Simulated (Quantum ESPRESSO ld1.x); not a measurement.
All-electron atom: the radium ion Ra+ in [Rn] 5f0.5 7s0.5 (fractional occupations, a model configuration). Calculated with ld1.x of Quantum ESPRESSO 7.5: scalar-relativistic Kohn-Sham, LDA (Slater exchange, Perdew-Zunger correlation), spin-polarised, spherical densities, point nucleus; open shells are filled with parallel spins first.

Radial electron density D(r) = 4 pi r^2 rho(r):

r (bohr),D(r) (e/bohr),spin D(r)
0.001099,20.05,0.000209
0.0013,25.01,0.000258
0.001538,31.00,0.000317
0.001805,37.76,0.000381
0.002135,46.03,0.000457
0.002505,55.03,0.000535
0.002964,65.56,0.000620
0.003506,76.95,0.000703
0.004114,88.19,0.000770
0.004867,99.77,0.000816
0.005711,109.8,0.000824
0.006756,118.3,0.000778
0.007992,123.7,0.000664
0.009378,125.4,0.000489
0.01109,123.5,0.000247
0.01302,119.0,-0.00000230
0.0154,113.6,-0.000219
0.01822,110.6,-0.000299
0.02138,113.1,-0.000169
0.02529,123.1,0.000214
0.02968,138.8,0.000734
0.03511,156.8,0.00122
0.04153,168.9,0.00134
0.04874,169.1,0.000919
0.05765,157.1,0.000116
0.06765,141.8,-0.000364
0.08003,134.4,0.000259
0.09467,142.5,0.00229
0.1111,157.2,0.00479
0.1314,161.5,0.00696
0.1555,143.2,0.00909
0.1824,114.6,0.0129
0.2158,96.88,0.0192
0.2533,101.6,0.0230
0.2996,113.1,0.0192
0.3544,107.7,0.00959
0.4159,83.59,0.00424
0.492,55.59,0.00814
0.5773,40.19,0.0158
0.6829,34.67,0.0240
0.8079,30.55,0.0422
0.9481,23.83,0.0785
1.121,16.22,0.124
1.316,11.21,0.144
1.557,8.354,0.129
1.842,6.428,0.100
2.161,4.590,0.0988
2.557,2.760,0.141
3,1.470,0.198
3.549,0.6982,0.232
4.198,0.3468,0.218
4.927,0.1959,0.168
5.828,0.1090,0.105
6.839,0.05838,0.0580
8.09,0.02823,0.0282
9.57,0.01288,0.0129
11.23,0.005522,0.00552
13.29,0.001856,0.00186
15.59,0.0004992,0.000499

D(r) has 4 maxima, at r = 0.00930, 0.0450, 0.125, 0.314 bohr, and minima at 0.0185, 0.0800, 0.225 bohr, inside which lie 1.85, 10.93, 30.16 electrons.

The run behind this needed 1.1 s on one thread of Intel Xeon at 2.6 GHz. The host was shared, so the time is rough.
